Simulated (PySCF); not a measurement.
Intended: C4H9KO, triplet, at the geometry of the source list (a higher spin typed on purpose: for a closed-shell molecule this is an excited state), CASSCF(8,6)/STO-3G (PySCF).

PySCF was given this input:
```python
from pyscf import gto, scf, mcscf
import numpy

mol = gto.Mole()
mol.atom = '''
    K     2.02130000    2.20420000    1.33770000
    O     0.28130000    0.96990000    1.26510000
    C    -0.02280000    0.13640000    0.24440000
    C     1.08300000   -0.91700000   -0.00640000
    C    -1.32750000   -0.63270000    0.58620000
    C    -0.25870000    0.89490000   -1.08430000
    H     0.78620000   -1.62090000   -0.77990000
    H     1.27450000   -1.46270000    0.91460000
    H     2.00600000   -0.41750000   -0.32010000
    H    -1.17690000   -1.18600000    1.50630000
    H    -1.60720000   -1.31580000   -0.21040000
    H    -2.12360000    0.08720000    0.74960000
    H     0.66570000    1.39570000   -1.39290000
    H    -1.02920000    1.64670000   -0.93540000
    H    -0.57220000    0.21770000   -1.87450000
'''
mol.basis = 'sto-3g'
mol.spin = 2
mol.verbose = 4
mol.build()

mf = scf.ROHF(mol)
mf.kernel()
mc = mcscf.CASSCF(mf, 8, 6)
mc.fix_spin_(ss=2.0)
mc.kernel()
occ = numpy.linalg.eigvalsh(mc.fcisolver.make_rdm1(mc.ci, mc.ncas, mc.nelecas))[::-1]
ss = mc.fcisolver.spin_square(mc.ci, mc.ncas, mc.nelecas)[0]
print('natural occupations', occ.round(4), ' <S^2>', round(ss, 4))
```

The log (banner, timings and long lists left out):

```
PySCF version 2.14.0

[INPUT] verbose = 4
[INPUT] num. atoms = 15
[INPUT] num. electrons = 60
[INPUT] charge = 0
[INPUT] spin (= nelec alpha-beta = 2S) = 2
[INPUT] symmetry False subgroup None
[INPUT] Mole.unit = angstrom
[INPUT] Symbol           X                Y                Z      unit          X                Y                Z       unit  Magmom
[...]
nuclear repulsion = 316.52682899942
number of shells = 31
number of NR pGTOs = 141
number of NR cGTOs = 47
basis = sto-3g
ecp = {}

******** <class 'pyscf.scf.rohf.ROHF'> ********
method = ROHF
initial guess = minao
damping factor = 0
level_shift factor = 0
DIIS = <class 'pyscf.scf.diis.CDIIS'>
diis_start_cycle = 1
diis_space = 8
diis_damp = 0
SCF conv_tol = 1e-09
SCF conv_tol_grad = None
SCF max_cycles = 50
direct_scf = True
direct_scf_tol = 1e-13
num. doubly occ = 29  num. singly occ = 2
Set gradient conv threshold to 3.16228e-05
init E= -822.171284783795
[...]
cycle= 1 E= -821.359992373189  delta_E= 0.811  |g|= 0.707  |ddm|= 3.33
[...]
cycle= 2 E= -821.580543136457  delta_E= -0.221  |g|= 0.649  |ddm|= 1.36
[...]
cycle= 3 E= -821.719531121032  delta_E= -0.139  |g|= 0.153  |ddm|= 0.602
[...]
cycle= 4 E= -821.738541159747  delta_E= -0.019  |g|= 0.0529  |ddm|= 0.314
[...]
cycle= 5 E= -821.739501720021  delta_E= -0.000961  |g|= 0.0168  |ddm|= 0.0781
[...]
cycle= 6 E= -821.739876706839  delta_E= -0.000375  |g|= 0.00319  |ddm|= 0.0375
[...]
cycle= 7 E= -821.739884082109  delta_E= -7.38e-06  |g|= 0.000896  |ddm|= 0.00544
[...]
cycle= 8 E= -821.739885150147  delta_E= -1.07e-06  |g|= 0.000255  |ddm|= 0.00218
[...]
cycle= 9 E= -821.739885284255  delta_E= -1.34e-07  |g|= 9.55e-05  |ddm|= 0.000766
[...]
cycle= 10 E= -821.739885325425  delta_E= -4.12e-08  |g|= 6.7e-05  |ddm|= 0.000439
[...]
cycle= 11 E= -821.739885358053  delta_E= -3.26e-08  |g|= 5.97e-05  |ddm|= 0.000418
[...]
cycle= 12 E= -821.739885382445  delta_E= -2.44e-08  |g|= 5.88e-05  |ddm|= 0.000322
[...]
cycle= 13 E= -821.739885420364  delta_E= -3.79e-08  |g|= 5.82e-05  |ddm|= 0.000506
[...]
cycle= 14 E= -821.739885665174  delta_E= -2.45e-07  |g|= 5.48e-05  |ddm|= 0.00339
[...]
cycle= 15 E= -821.73988677577  delta_E= -1.11e-06  |g|= 4.87e-05  |ddm|= 0.0197
[...]
cycle= 16 E= -821.739887187759  delta_E= -4.12e-07  |g|= 4.78e-05  |ddm|= 0.012
[...]
cycle= 17 E= -821.739887187623  delta_E= 1.36e-10  |g|= 3.58e-05  |ddm|= 6.7e-05
[...]
cycle= 18 E= -821.739887419237  delta_E= -2.32e-07  |g|= 2.58e-05  |ddm|= 0.014
[...]
[...]
converged SCF energy = -821.739887436514
CASCI E = -821.741477580352  S^2 = 2.0000000
[...]
               |grad[o]|=0.00798  |grad[c]|=0.0169  |ddm|=0.00561  |maxRot[o]|=0.0979
macro iter  15 ( 21 JK    4 micro), CASSCF E = -821.777459728569  dE = -1.03451351e-03  S^2 = 2.0000000
               |grad[o]|=0.00804  |grad[c]|=0.0126  |ddm|=0.00498  |maxRot[o]|=0.0489
macro iter  16 ( 21 JK    4 micro), CASSCF E = -821.778773773179  dE = -1.31404461e-03  S^2 = 2.0000000
               |grad[o]|=0.00666  |grad[c]|=0.00604  |ddm|=0.00238  |maxRot[o]|=0.0874
macro iter  17 ( 20 JK    4 micro), CASSCF E = -821.778885969931  dE = -1.12196751e-04  S^2 = 2.0000000
               |grad[o]|=0.00382  |grad[c]|=0.0126  |ddm|=0.0034  |maxRot[o]|=0.0413
macro iter  18 ( 21 JK    4 micro), CASSCF E = -821.778873932594  dE =  1.20373370e-05  S^2 = 2.0000000
               |grad[o]|=0.00348  |grad[c]|=0.0132  |ddm|=0.00796  |maxRot[o]|=0.0156
macro iter  19 ( 19 JK    4 micro), CASSCF E = -821.779216462637  dE = -3.42530043e-04  S^2 = 2.0000000
               |grad[o]|=0.00373  |grad[c]|=0.0042  |ddm|=0.00355  |maxRot[o]|=0.0442
macro iter  20 ( 15 JK    4 micro), CASSCF E = -821.779291244671  dE = -7.47820342e-05  S^2 = 2.0000000
               |grad[o]|=0.00181  |grad[c]|=0.00247  |ddm|=0.00411  |maxRot[o]|=0.0243
macro iter  21 ( 14 JK    3 micro), CASSCF E = -821.779316734028  dE = -2.54893565e-05  S^2 = 2.0000000
               |grad[o]|=0.00115  |grad[c]|=0.000566  |ddm|=0.000753  |maxRot[o]|=0.0271
macro iter  22 ( 16 JK    3 micro), CASSCF E = -821.779320585782  dE = -3.85175463e-06  S^2 = 2.0000000
               |grad[o]|=0.000457  |grad[c]|=0.000292  |ddm|=0.000329  |maxRot[o]|=0.0207
macro iter  23 (  6 JK    1 micro), CASSCF E = -821.779320739820  dE = -1.54038162e-07  S^2 = 2.0000000
               |grad[o]|=0.000103  |grad[c]|=0.000248  |ddm|=7.11e-05  |maxRot[o]|=0.00546
macro iter  24 (  4 JK    1 micro), CASSCF E = -821.779320786049  dE = -4.62284788e-08  S^2 = 2.0000000
               |grad[o]|=3.69e-05  |grad[c]|=0.000176  |ddm|=1.46e-05  |maxRot[o]|=0.00368
1-step CASSCF converged in  24 macro (433 JK  86 micro) steps
CASSCF canonicalization
Density matrix diagonal elements [1.97660218e+00 1.97814033e+00 1.00136874e+00 9.99609208e-01
 1.08602705e-03 5.61585766e-03 1.66973751e-02 2.08802769e-02]
CASSCF energy = -821.779320786049
CASCI E = -821.779320786049  E(CI) = -8.71836375392877  S^2 = 2.0000000
natural occupations [1.9804e+00 1.9755e+00 1.0006e+00 9.9950e-01 2.2100e-02 2.0600e-02
 8.0000e-04 3.0000e-04]  <S^2> 2.0
```

Question: Diagnose this run.

Answer: The numbers of orbitals and electrons are swapped; PySCF takes orbitals first. The run ends without an error, but with the wrong result: -821.77932 Eh against -821.75593 Eh for the correct input (-14.68 kcal/mol). Mend: CASSCF(mf, 6, 8).
```diff
 mf.kernel()
-mc = mcscf.CASSCF(mf, 8, 6)
+mc = mcscf.CASSCF(mf, 6, 8)
 mc.fix_spin_(ss=2.0)
```
